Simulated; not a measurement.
Results at the PBE0-D4/def2-TZVP geometry: HOMO–LUMO gap (PBE0/def2-TZVPP) 6.57 eV; LUMO energy (ωB97M-V/def2-TZVPP) 1.98 eV; LUMO energy (B3LYP/def2-TZVPP) -0.33 eV.

Each molecule was computed in one conformer, which needn't be the lowest.

Task: Which molecule gave them?
A. `C/C=C(\O)Br`
B. `C=C(Br)OC`
C. `C/C(O)=C/Br`
D. `BCC1CO1`

Result: A. The others give `C=C(Br)OC`: 7.07, 2.08, -0.28; `BCC1CO1`: 6.42, 0.54, -1.64; `C/C(O)=C/Br`: 6.93, 2.38, 0.08.

B3LYP here is the variant with VWN-RPA as its local correlation; programs differ in this.

Wall-clock time of a run on species here: PBE0-D4/def2-TZVP vibrational analysis, 3.1 min. It ran on 4 threads of Arm Neoverse V1. Shared host; development build.
